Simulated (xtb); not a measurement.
tert-butylarsine (C4H11As), SMILES C(C)(C)(C)[AsH2]. All values are semi-empirical tight-binding results from xtb (GFN2-xTB unless named), good for trends rather than for accurate numbers. The structure is a stationary point at GFN2-xTB.

Optimised geometry:

Bonds (Å): C1–C2 1.523, C1–H6 1.091, C1–H7 1.091, C1–H8 1.091, C2–C3 1.527, C2–C4 1.526, C2–As5 2.019, C3–H9 1.092, C3–H10 1.090, C3–H11 1.091, C4–H12 1.092, C4–H13 1.091, C4–H14 1.090, As5–H15 1.504, As5–H16 1.504. Angles (°): C2–C1–H6 110.7, C2–C1–H7 110.7, C2–C1–H8 110.7, H6–C1–H7 108.2, H6–C1–H8 108.2, H7–C1–H8 108.4, C1–C2–C3 109.8, C1–C2–C4 109.8, C1–C2–As5 111.5, C3–C2–C4 109.6, C3–C2–As5 108.0, C4–C2–As5 108.0, C2–C3–H9 110.5, C2–C3–H10 110.9, C2–C3–H11 110.4, H9–C3–H10 108.3, H9–C3–H11 108.3, H10–C3–H11 108.3, C2–C4–H12 110.5, C2–C4–H13 110.4, C2–C4–H14 110.9, H12–C4–H13 108.3, H12–C4–H14 108.2, H13–C4–H14 108.3, C2–As5–H15 94.1, C2–As5–H16 94.1, H15–As5–H16 89.1.

```json
{
 "point_group_as_xtb_finds_it": "C1 (Cs within small deviations)",
 "orbital_gap": "5.89 eV",
 "zero_point_energy": "84.0 kcal/mol",
 "G − E(el) at 298.15 K (modified RRHO)": "64.1 kcal/mol",
 "static polarisability (D4 model)": "81.8 bohr³",
 "solvation energy, GFN2-xTB/ALPB(water)": "-0.9 kcal/mol",
 "solvation energy, GFN2-xTB/ALPB(chcl3)": "-4.9 kcal/mol"
}
```

### Question
Give the atomic charges and the Wiberg bond orders between heavy atoms. (The exact figures need the calculation; the answer reports its results.)

### Answer
charges (e) C1 -0.10, C2 -0.01, C3 -0.10, C4 -0.10, As5 0.08, H6 0.03, H7 0.04, H8 0.04, H9 0.04, H10 0.03, H11 0.04, H12 0.04, H13 0.04, H14 0.03, H15 -0.04, H16 -0.04. Bond orders C1–C2 1.01, C2–C3 1.01, C2–C4 1.01, C2–As5 0.95.
